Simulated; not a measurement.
Reactions of `OC[SiH](F)F`.

Computed with an electronic-structure code on PBE0-D4/def2-TZVP structures; ΔE is electronic, products minus reactants. CCSD(T)/CBS is the MP2 limit (def2-TZVPP, def2-QZVPP) plus CCSD(T) − MP2 in def2-TZVPP, frozen cores. This one scheme is used for every species. DFT in def2-TZVPP. def2 core potentials past Kr. For Ge, Te outer-core shells are correlated without core-valence functions, which leaves a few kJ/mol of doubt a bond. Scalar relativity is left out up to krypton. Each species was taken in one conformer, which may not be the lowest.

```json
{"reaction": "`OC[SiH](F)F` + `C[O][Zn][NH2]` → `C[Si](F)(F)CO` + `[NH2][Zn][OH]`", "CCSD(T)/CBS(def2) (eV)": "-1.34"}
{"reaction": "`OC[SiH](F)F` + `BN` → `BNCO` + `F[SiH2]F`", "CCSD(T)/CBS(def2) (eV)": "0.23"}
{"reaction": "`OC[SiH](F)F` + H₂O → `O[SiH](F)F` + CH₃OH", "CCSD(T)/CBS(def2) (eV)": "?"}
{"reaction": "`OC[SiH](F)F` + ethylene → `C=CC[SiH](F)F` + H₂O", "CCSD(T)/CBS(def2) (eV)": "-0.96"}
{"reaction": "`OC[SiH](F)F` + `C=C[SiH2]S` → `C=C[SiH2]S[SiH](F)F` + CH₃OH", "CCSD(T)/CBS(def2) (eV)": "-0.89"}
{"reaction": "`OC[SiH](F)F` + HCl → `F[SiH](F)Cl` + CH₃OH", "CCSD(T)/CBS(def2) (eV)": "?"}
{"reaction": "`OC[SiH](F)F` + `[GeH3][TeH]` → `OC[Te][GeH3]` + `F[SiH2]F`", "CCSD(T)/CBS(def2) (eV)": "0.17"}
```

(1) Fill in the missing values. (Best estimate.)

Largest T1 diagnostic: 0.017, for `[NH2][Zn][OH]`.

## Answers

(1) The program gave: `OC[SiH](F)F` + H₂O → `O[SiH](F)F` + CH₃OH: -1.39 eV; `OC[SiH](F)F` + HCl → `F[SiH](F)Cl` + CH₃OH: -1.22 eV.

Wall-clock times of runs on species here (2 to 13 atoms): PBE0-D4/def2-TZVPP single point (18 runs), 0.2 to 6.5 s each on 2 to 4 threads, plus one NVIDIA H100 GPU for one of the runs; PBE0-D4/def2-TZVP vibrational analysis (15 runs), 0.8 s to 5.9 min each on 2 to 4 threads. They ran on various AMD EPYC and Arm Neoverse processors (where recorded). Some hosts and some GPUs were shared with other jobs. The program was a development build.
